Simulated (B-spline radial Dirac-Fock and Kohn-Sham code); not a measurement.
Dipole and non-dipole photoemission parameters of Pu⁶⁺ 5d3/2

System: the Pu⁶⁺ ion, configuration [Xe] 4f14 5d10 5f3 6s2 6p5; threshold 201.0 eV (orbital energy of the model). Model: Dirac-Hartree-Slater photoionisation with a Latter tail; cross sections with all multipoles, angular parameters from the dipole term and its interference with E2. Program: a radial B-spline solver.

```
hν (eV)  σ (kb)       β       γ      δ
    413    90.9  -0.768  -0.138  0.076
    784    75.6   0.373   0.213  0.052
    800    74.4   0.401   0.217  0.049
    908    66.4   0.564   0.228  0.033
    970    62.0   0.640   0.222  0.025
   1000    60.0   0.673   0.217  0.022
 1253.6    45.7   0.889   0.153  0.006
   1310    43.0   0.925   0.137  0.004
   2110    20.2   1.223  -0.026  0.004
 2984.4    10.5   1.353  -0.030  0.020
   4000    5.59   1.417   0.086  0.038
   4140       ?       ?       ?      ?
 5414.7    2.74   1.447   0.326  0.058
   5820    2.29   1.449   0.400  0.063
   5910    2.21   1.449   0.417  0.065
   6000    2.13   1.449   0.434  0.066
   7120    1.37   1.444   0.640  0.079
   7980    1.01   1.436   0.795  0.089
   8040   0.988   1.435   0.806  0.090
   8200   0.937   1.433   0.834  0.091
  12400   0.289   1.366   1.487  0.136
```

**Question.** Give the values at 4140 eV.

**Answer.** σ = 5.17 kb, β = 1.422, γ = 0.108, δ = 0.040.

Values without a named source are computed, but for edge energies of neutral atoms, which are taken from tables.
